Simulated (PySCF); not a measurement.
Q: Write Cartesian coordinates for `C#CC[AsH2]` as optimised with PBE0-D3(BJ)/def2-SVP.

A: 
```xyz
9
C3H5As angstrom
C     -1.9019    0.0443   -0.6918
C     -0.9191   -0.2679   -0.0544
C      0.2667   -0.6187    0.6924
As     1.8833    0.4803    0.2843
H     -2.7760    0.3130   -1.2549
H      0.0945   -0.5210    1.7763
H      0.5528   -1.6668    0.5089
H      1.7065    0.4051   -1.2279
H      1.1490    1.8139    0.3596
```

Any rigid rotation of these coordinates is as good. Atoms count from 1 in this order. The 4 heavy atoms lie in one plane (0.000 Å rms). As4 (arsenic bonded to C and 2 H) is pyramidal (angles 94.7°, 94.7° and 92.1°, sum 281.4°, 0.89 Å off the plane of its three neighbours). The C–C distances run from 1.212 Å (C1≡C2, drawn triple) to 1.445 Å (C2–C3, drawn single), a spread of 0.233 Å.

Bonds between heavy atoms (Å): C1≡C2 1.212, C2–C3 1.445, C3–As4 1.997.

Computed, not measured: PySCF 2.14.0, PBE0-D3(BJ)/def2-SVP geometry optimisation, gas phase.

Point group: Cs (tolerance 0.08 Å). Not checked by PBE0-D3(BJ)/def2-SVP frequencies. One conformer, not necessarily the lowest (C2–C3–As4–H -46° and 47°).

Timing: the PBE0-D3(BJ)/def2-SVP geometry optimisation behind this (9 atoms in its input) took 29 s of wall time on one thread of Intel Xeon Platinum 8488C, with a peak memory of 0.41 GiB. The host was shared with other jobs, which can slow a run.
